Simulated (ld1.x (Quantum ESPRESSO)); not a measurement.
**Cutoff test, astatine, TM**

```json
{"Element": "astatine", "Generator": "ld1.x (Quantum ESPRESSO) 7.5", "Type": "norm-conserving Troullier–Martins (Kleinman–Bylander form)", "Functional": "PBE", "Relativity": "fully relativistic", "Frozen core": "[Xe] 4f14 5d10", "Valence charge": "7", "Reference configuration": "6s2 6p5", "Partial waves": "6s (bound): rc 1.50 bohr; 6p (bound): rc 1.65 bohr; 6d channel at -0.05 Ry: rc 1.70 bohr", "Local potential": "all-electron potential smoothed inside 1.35 bohr (lloc = -1)", "Core correction": "Bessel-smoothed model core inside 0.70 bohr"}
```

Open shells are filled in proportion to 2j + 1 (rel_dist='average').

The pseudo-atom Hamiltonian at the reference potential is diagonalised in spherical Bessel functions j_l(qr) that vanish at 20 bohr, with q² up to the cutoff. All-electron valence levels (Ry): 6s -1.4139, 6p1/2 -0.6506, 6p3/2 -0.4329.

How do the lowest levels (Ry) of each channel move with the cutoff, and are there ghosts?

```csv
cutoff (Ry),s #1,s #2,p1/2 #1,p1/2 #2,p1/2 #3,p3/2 #1,p3/2 #2,p3/2 #3,d3/2 #1,d5/2 #1,f #1,f #2,Σ f·Δε (mRy)
8,-1.3458,-0.0518,-0.6167,0.0183,0.1083,-0.4179,0.0273,0.1226,-0.6701,-0.5383,0.1127,0.2348,242.9
12,-2.7257,-1.1503,-0.6344,0.0179,0.1078,-0.4663,0.0252,0.1191,-1.5056,-1.2135,0.1127,0.2347,665.2
21,-8.7544,-1.3542,-0.6656,0.0172,0.1070,-0.5677,0.0209,0.1121,-2.8553,-2.3930,0.1127,0.2346,593.0
30,-11.3410,-1.3971,-1.4498,-0.6260,0.0174,-1.7453,-0.3460,0.0288,-3.4036,-2.9604,0.1127,0.2346,364.0
40,-12.5530,-1.4077,-2.8783,-0.6484,0.0173,-3.1127,-0.4230,0.0263,-3.6947,-3.3238,0.1127,0.2346,49.0
50,-12.8041,-1.4085,-3.4388,-0.6493,0.0173,-3.6275,-0.4305,0.0261,-3.7635,-3.4417,0.1127,0.2345,20.8
70,-12.8684,-1.4125,-3.6253,-0.6502,0.0172,-3.8124,-0.4311,0.0261,-3.7743,-3.4738,0.1127,0.2345,9.5
90,-12.8821,-1.4128,-3.6513,-0.6504,0.0172,-3.8530,-0.4319,0.0261,-3.8566,-3.4793,0.1127,0.2345,5.8
110,-12.8882,-1.4134,-3.6599,-0.6505,0.0172,-3.8647,-0.4326,0.0261,-4.0681,-3.5037,0.1127,0.2345,1.9
160,-12.8894,-1.4137,-3.6609,-0.6506,0.0172,-3.8657,-0.4329,0.0261,-5.4155,-3.6827,0.1127,0.2345,0.4
200,-12.8895,-1.4138,-3.6610,-0.6506,0.0172,-3.8657,-0.4329,0.0261,-6.9932,-4.1347,0.1127,0.2345,0.2
400,-12.8896,-1.4138,-3.6610,-0.6506,0.0172,-3.8659,-0.4329,0.0261,-7.7607,-5.9539,0.1127,0.2345,0.0
```

Result: ghost states, extra bound levels that the all-electron valence spectrum of the same l lacks: s at -175.4 eV, d3/2 at -105.6 eV, d5/2 at -81.0 eV, p3/2 at -52.6 eV, p1/2 at -49.8 eV and 2 more (a true bound ghost makes a file unfit for plane-wave use); 10 mRy is reached at 70 Ry and 1 mRy at 160 Ry.

Run time: the calculation behind this took 1.7 s (wall time) on one thread (processor not recorded).
